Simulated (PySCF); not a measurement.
Mo(NH)2(OMe)(SH) (CH6MoN2OS), SMILES C[O][Mo](=[NH])(=[NH])[SH], multiplicity 1. Atoms are numbered in the order given.

```xyz
12

Mo    -0.0568    -0.1996    -0.1583
N     -0.7191    -1.7869    -0.1421
H     -1.0123    -2.7038    -0.4701
N      0.5198     0.2144    -1.7297
H      0.6543     0.0363    -2.7235
O      1.3391    -0.0396     1.0671
C      2.7193     0.1418     1.0887
H      3.2335    -0.8216     1.2489
H      3.0872     0.5876     0.1476
H      2.9849     0.8142     1.9215
S     -1.9260     1.1660     0.2986
H     -1.3792     2.2895    -0.2202
```
Charge 0, spin multiplicity 1.

Geometry optimised at PBE0-D3(BJ)/def2-SVP. The spin state was assumed, not searched. The def2 effective core potentials stand for the cores of Mo; spin–orbit coupling is left out. One conformer was computed; it need not be the lowest.

Vertical ionisation energy (IE) and electron affinity (EA) in eV. Rows of orbital energies are one-electron estimates. Where ΔSCF, EOM or ADC give a negative EA the extra electron is unbound and the value depends on the basis.

| level | IE | EA |
|---|---|---|
| −ε(HOMO), −ε(LUMO), HF/def2-TZVP (PySCF) | 9.86 | -1.77 |
| −ε(HOMO), −ε(LUMO), PBE/def2-TZVP (PySCF) | 5.96 | 2.33 |
